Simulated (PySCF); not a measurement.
An unknown gives this computed stick spectrum. Theory: PySCF 2.14.0, density-fitted response routines, TDDFT CAM-B3LYP/def2-SVPD, vertical, gas phase, core orbitals frozen in the response. Geometries: GFN2-xTB, one conformer each.

```csv
state,λ (nm),f
S1,195.3,0.060
S2,187.7,0.033
S3,182.1,0.020
S4,174.4,0.015
S5,171.2,0.0094
S6,166.9,0.101
S7,162.7,0.0043
S8,159.8,0.049
```

Triplets computed (Tamm–Dancoff): 4.11, 5.94, 6.12 eV.

Orbital energies (eV): HOMO-3 -11.47, HOMO-2 -11.38, HOMO-1 -10.76, HOMO -10.34, LUMO -0.85, LUMO+1 0.28, LUMO+2 1.16.

Question: Which candidate is it?
A. `COC(=O)C#CCCCl`
B. `C=C(C(F)(F)F)C(F)(Cl)Cl`
C. `O=C1CC(=O)[C@H](CCl)C1`
D. `CCOC(=O)C#CCCl`

Answer: B. Its S1, at 6.35 eV, is the highest among the candidates; the nearest of the others has S1 at 5.07 eV. S1 is HOMO→LUMO (73%). Löwdin shares by element: HOMO chlorine 46%, carbon 46% or more; LUMO carbon 65% or more, chlorine 13% or more (atoms not listed hold the other 22%). At the same level the other candidates give, for their lowest levels:
- `CCOC(=O)C#CCCl`: 258 nm (f 0.000); 219 nm (f 0.010); 213 nm (f 0.159); 191 nm (f 0.004); 188 nm (f 0.000); T1 4.41 eV; HOMO -9.61, LUMO -0.63 eV
- `COC(=O)C#CCCCl`: 245 nm (f 0.000); 210 nm (f 0.000); 205 nm (f 0.107); 183 nm (f 0.000); 169 nm (f 0.173); T1 4.64 eV; HOMO -9.57, LUMO -0.16 eV
- `O=C1CC(=O)[C@H](CCl)C1`: 302 nm (f 0.000); 283 nm (f 0.000); 200 nm (f 0.002); 188 nm (f 0.001); 177 nm (f 0.004); T1 3.63 eV; HOMO -9.02, LUMO -0.58 eV

Shape of the structure used: `[CH2:1]=[C:2]([C:3]([F:4])([F:5])[F:6])[C:7]([F:8])([Cl:9])[Cl:10]`: C1–C2–C3–F4 -108°, C1–C2–C7–F8 154°.

Cost: 4 timed runs behind this (TDDFT CAM-B3LYP/def2-SVPD; inputs of 12 to 16 atoms) took 86 s to 3 min of wall time each, on one thread of Arm Neoverse N1 or Intel Xeon at 2.5 GHz (where recorded). Some hosts were shared with other jobs.
